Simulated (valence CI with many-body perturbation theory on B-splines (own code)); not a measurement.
## E1 transitions of Rn71+

Level of theory: relativistic CI+MBPT: five valence electrons over a frozen Dirac-Fock core [Ne], radial functions for each j: 11 s, 11 p, 10 d, 8 f, 5 g, 2 h, with the one-electron correlation potential Σ1 (screened to all orders), the two-electron term Σ2, the three-electron term Σ3, Breit, model QED; selected single and double excitations, second order for the rest, scaled by the run's own slope (own B-spline code, finite nucleus).

The last digits are not significant, and no measured levels were compared; by estimate large intervals hold to a few tenths of a per cent, small ones and those within an open d or f shell to about a per cent. Among the levels kept, up to 3200 cm⁻¹ of a level comes from second order outside the variational space, and about a tenth of that is noise between levels of different J, which matters for small intervals.

Lines 51 to 100 of 573 in falling wavelength, among levels below 2326.2 eV, chosen from the strongest by gf and those to the six lowest levels. Wavelengths and rates use the calculated energies. Electric multipoles are in the length gauge, E1 and E2 with the static RPA response of the core. Weak lines are less certain than strong ones. Lines between different terms over intervals too small for the method are left out, as are lines whose strength nearly cancels. The highest levels of a list are the least certain.

Levels are named by their leading jj configuration (3d3/2^4 stands for four electrons in 3d with j = 3/2), which in mixed levels can hold well under half, so a name can repeat and another be missing. Letters in brackets count levels of one name in rising energy.

```
λ vac (Å)                               Upper                               Lower   A (s⁻¹)  S (a.u.)
    50.51          (3s 3p1/2^2 3d5/2^2) J=7/2          (3s^2 3p1/2 3d5/2^2) J=7/2  2.39e+10  1.21e-02
    50.51       (3p1/2^2 3p3/2^2 3d3/2) J=3/2  (3s 3p1/2 3p3/2^2 3d3/2) J=5/2 [c]  3.39e+10  8.62e-03
    50.37  (3s 3p1/2^2 3p3/2 3d5/2) J=5/2 [b]  (3s^2 3p1/2 3p3/2 3d5/2) J=5/2 [b]  2.53e+10  9.57e-03
    50.19  (3s^2 3p1/2 3p3/2 3d3/2) J=1/2 [a]          (3s^2 3p1/2 3p3/2^2) J=1/2  8.55e+09  1.07e-03
    50.05        (3s 3p1/2 3p3/2^3) J=3/2 [b]                (3s^2 3p3/2^3) J=3/2  3.84e+10  9.50e-03
    49.95  (3s^2 3p1/2 3p3/2 3d3/2) J=3/2 [a]          (3s^2 3p1/2 3p3/2^2) J=1/2  4.39e+09  1.08e-03
    49.52  (3s 3p1/2^2 3d3/2 3d5/2) J=5/2 [b]  (3s^2 3p1/2 3d3/2 3d5/2) J=7/2 [a]  2.95e+10  1.06e-02
    49.33       (3p1/2^2 3p3/2^2 3d3/2) J=5/2  (3s 3p1/2 3p3/2^2 3d3/2) J=7/2 [b]  3.79e+10  1.35e-02
    49.00  (3s 3p1/2^2 3p3/2 3d3/2) J=5/2 [b]      (3s^2 3p1/2 3p3/2 3d3/2) J=7/2  6.97e+10  2.43e-02
    48.86  (3s 3p1/2 3p3/2^2 3d5/2) J=7/2 [c]          (3s^2 3p3/2^2 3d5/2) J=9/2  5.03e+10  2.31e-02
    48.70  (3s 3p1/2 3p3/2^2 3d5/2) J=9/2 [c]          (3s^2 3p3/2^2 3d5/2) J=9/2  4.29e+10  2.44e-02
    48.68  (3s 3p1/2^2 3d3/2 3d5/2) J=3/2 [b]  (3s^2 3p1/2 3d3/2 3d5/2) J=5/2 [a]  3.90e+10  8.88e-03
    48.39          (3s 3p1/2^2 3p3/2^2) J=3/2          (3s^2 3p1/2 3p3/2^2) J=3/2  2.58e+10  5.78e-03
    48.37  (3s 3p1/2^2 3p3/2 3d5/2) J=7/2 [b]      (3s^2 3p1/2 3p3/2 3d5/2) J=9/2  5.90e+10  2.64e-02
    48.28             (3p1/2^2 3p3/2^3) J=3/2            (3s 3p1/2 3p3/2^3) J=5/2  1.01e+11  2.25e-02
    48.09  (3s 3p1/2^2 3p3/2 3d3/2) J=3/2 [b]  (3s^2 3p1/2 3p3/2 3d3/2) J=5/2 [a]  3.86e+10  8.48e-03
    47.88  (3s 3p1/2 3p3/2^2 3d3/2) J=5/2 [e]          (3s^2 3p3/2^2 3d3/2) J=7/2  5.93e+10  1.93e-02
    47.73  (3s 3p1/2 3p3/2^2 3d5/2) J=5/2 [c]          (3s^2 3p3/2^2 3d5/2) J=7/2  3.33e+10  1.07e-02
    47.57  (3s 3p1/2 3p3/2 3d3/2^2) J=5/2 [a]  (3s 3p1/2 3p3/2^2 3d3/2) J=7/2 [a]  4.39e+10  1.40e-02
    47.45  (3s^2 3p1/2 3p3/2 3d3/2) J=5/2 [a]          (3s^2 3p1/2 3p3/2^2) J=5/2  1.16e+10  3.68e-03
    47.41          (3s 3p1/2^2 3p3/2^2) J=1/2          (3s^2 3p1/2 3p3/2^2) J=3/2  5.06e+08  5.32e-05
    46.79       (3p1/2^2 3p3/2^2 3d3/2) J=7/2      (3s 3p1/2 3p3/2^2 3d3/2) J=9/2  1.16e+11  4.68e-02
    46.45          (3s 3p1/2^2 3d3/2^2) J=5/2  (3s 3p1/2^2 3p3/2 3d3/2) J=3/2 [b]  3.02e+10  8.96e-03
    46.42  (3s^2 3p1/2 3p3/2 3d3/2) J=3/2 [a]          (3s^2 3p1/2 3p3/2^2) J=5/2  3.61e+10  7.12e-03
    46.04  (3s 3p1/2^2 3p3/2 3d3/2) J=1/2 [b]  (3s^2 3p1/2 3p3/2 3d3/2) J=3/2 [a]  8.51e+10  8.19e-03
    45.67  (3s 3p1/2^2 3p3/2 3d5/2) J=7/2 [b]  (3s^2 3p1/2 3p3/2 3d5/2) J=7/2 [a]  2.84e+10  1.07e-02
    45.40       (3p1/2^2 3p3/2^2 3d3/2) J=1/2             (3p1/2^2 3p3/2^3) J=3/2  1.20e+11  1.11e-02
    45.09  (3s^2 3p1/2 3p3/2 3d3/2) J=5/2 [a]          (3s^2 3p1/2 3p3/2^2) J=3/2  2.42e+08  6.56e-05
    44.95      (3s^2 3p1/2 3p3/2 3d3/2) J=7/2          (3s^2 3p1/2 3p3/2^2) J=5/2  3.07e+09  1.10e-03
    44.84          (3s^2 3p1/2 3p3/2^2) J=5/2          (3s^2 3p1/2^2 3d5/2) J=5/2  6.23e+07  1.66e-05
    44.44          (3s^2 3p1/2^2 3d3/2) J=3/2          (3s^2 3p1/2^2 3p3/2) J=3/2  1.88e+10  3.26e-03
    44.35  (3s^2 3p1/2 3p3/2 3d3/2) J=1/2 [a]          (3s^2 3p1/2 3p3/2^2) J=3/2  8.29e+09  7.13e-04
    44.16  (3s^2 3p1/2 3p3/2 3d3/2) J=3/2 [a]          (3s^2 3p1/2 3p3/2^2) J=3/2  3.90e+08  6.63e-05
    43.07       (3p1/2^2 3p3/2^2 3d3/2) J=5/2  (3s 3p1/2 3p3/2^2 3d3/2) J=7/2 [a]  4.04e+10  9.56e-03
    41.34      (3s^2 3p1/2 3d3/2 3d5/2) J=9/2      (3s^2 3p1/2 3p3/2 3d5/2) J=9/2  2.38e+10  8.31e-03
    40.11  (3s^2 3p1/2 3p3/2 3d3/2) J=1/2 [b]          (3s^2 3p1/2 3p3/2^2) J=1/2  2.09e+09  1.33e-04
    39.75  (3s^2 3p1/2 3p3/2 3d3/2) J=3/2 [b]          (3s^2 3p1/2 3p3/2^2) J=1/2  2.22e+09  2.75e-04
    39.58  (3s^2 3p1/2 3p3/2 3d3/2) J=5/2 [b]          (3s^2 3p1/2 3p3/2^2) J=5/2  4.71e+09  8.65e-04
    38.31      (3s 3p1/2^2 3d3/2 3d5/2) J=9/2      (3s 3p1/2^2 3p3/2 3d5/2) J=9/2  2.93e+10  8.14e-03
    37.93  (3s^2 3p1/2 3p3/2 3d3/2) J=5/2 [b]          (3s^2 3p1/2 3p3/2^2) J=3/2  6.44e+08  1.04e-04
    37.48  (3s^2 3p1/2 3p3/2 3d3/2) J=3/2 [b]          (3s^2 3p1/2 3p3/2^2) J=5/2  5.16e+09  5.36e-04
    36.29  (3s^2 3p1/2 3p3/2 3d3/2) J=1/2 [b]          (3s^2 3p1/2 3p3/2^2) J=3/2  1.33e+10  6.25e-04
    35.99  (3s^2 3p1/2 3p3/2 3d3/2) J=3/2 [b]          (3s^2 3p1/2 3p3/2^2) J=3/2  4.73e+08  4.35e-05
    33.30          (3s 3p1/2^2 3d5/2^2) J=7/2  (3s^2 3p1/2 3d3/2 3d5/2) J=5/2 [b]  4.84e+10  7.07e-03
    29.50  (3s 3p1/2^2 3d3/2 3d5/2) J=7/2 [b]          (3s^2 3p1/2 3d3/2^2) J=5/2  1.26e+11  1.28e-02
    29.36  (3s^2 3p1/2 3p3/2 3d5/2) J=3/2 [a]          (3s^2 3p1/2 3p3/2^2) J=1/2  4.22e+09  2.11e-04
    29.20  (3s^2 3p1/2 3p3/2 3d5/2) J=7/2 [a]          (3s^2 3p1/2 3p3/2^2) J=5/2  2.13e+09  2.09e-04
    28.69          (3s 3p1/2^2 3d5/2^2) J=5/2  (3s 3p1/2^2 3p3/2 3d5/2) J=3/2 [b]  1.43e+11  1.00e-02
    28.52          (3s 3p1/2^2 3d5/2^2) J=9/2  (3s 3p1/2^2 3p3/2 3d5/2) J=7/2 [b]  1.39e+11  1.59e-02
    28.36          (3s^2 3p3/2^2 3d5/2) J=1/2                (3s^2 3p3/2^3) J=3/2  2.37e+11  5.33e-03
```

Run time: the run behind this took 2.7 min on one thread of Arm Neoverse V2. The host was shared, so the time is rough.
